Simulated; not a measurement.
Two structures, one formula

Two isomers of C2H4B2, singlet, relaxed at PBE0-D4/def2-TZVP (vibrations not checked).

A:

```
8
angstrom
C -0.2953 1.0638 -0.3523
C 0.3581 -1.6692 0.4889
B 1.4308 -1.0414 1.0371
B 0.4994 -0.0703 0.3142
H -1.2031 0.7029 -0.8440
H -0.5865 1.8142 0.3886
H 0.3178 1.5715 -1.1027
H -0.4317 -2.2991 0.1127
```

B:

| atom | x (Å) | y (Å) | z (Å) |
| --- | --- | --- | --- |
| B1 | -0.7765 | 1.8873 | -0.4737 |
| C2 | -0.2248 | 0.5553 | -0.1382 |
| C3 | 0.2302 | -0.5528 | 0.1396 |
| B4 | 0.7766 | -1.8873 | 0.4737 |
| H5 | -0.6343 | 2.3241 | -1.5752 |
| H6 | -1.3591 | 2.5115 | 0.3601 |
| H7 | 1.8876 | -1.9806 | 0.8995 |
| H8 | 0.1003 | -2.8576 | 0.3142 |

Computed with an electronic-structure code (basis: def2-TZVPP); correlated methods freeze the cores. B3LYP uses VWN-RPA correlation.

**Question.** Which structure is lower at CCSD(T), and by how much? (To be estimated.)

**Answer.** By the calculation: B, by 0.438 eV (electronic energy, against the other). By their contacts, A is C₂H₄B₂ ([CH3][B]1[B][CH]1) and B is C₂H₄B₂ ([BH2][C][C][BH2]).

All methods give the same order:

| method | E(B) − E(A) (eV) |
| --- | --- |
| PBE-D4 | -0.386 |
| r2SCAN-D4 | -0.501 |
| PBE0-D4 | -0.396 |
| B3LYP-D4 | -0.796 |
| wB97M-V | -0.518 |
| HF | -1.376 |
| MP2 | -0.368 |
| CCSD | -0.568 |
| CCSD(T) | -0.438 |

No T1 diagnostic of these runs exceeds 0.018. The restricted Hartree–Fock reference is unstable towards an unrestricted one at one or more of these structures.

Labels in which every atom is bracketed show which atoms are joined, not bond orders.

Wall times with 8 atoms in the input: PBE-D4/def2-TZVPP (2 runs), 1.5 to 1.8 s each; B3LYP-D4/def2-TZVPP (2 runs), 1.6 to 2.2 s each; PBE0-D4/def2-TZVPP (2 runs), 1.6 to 2.2 s each; r2SCAN-D4/def2-TZVPP (2 runs), 2.3 to 3.4 s each; wB97M-V/def2-TZVPP (2 runs), 5.5 to 7 s each; CCSD(T)/def2-TZVPP (2 runs), 25 to 29 s each. They ran on 2 threads of Arm Neoverse V2. This isn't a like-for-like benchmark. The hosts were shared with other jobs. The program was a development build.
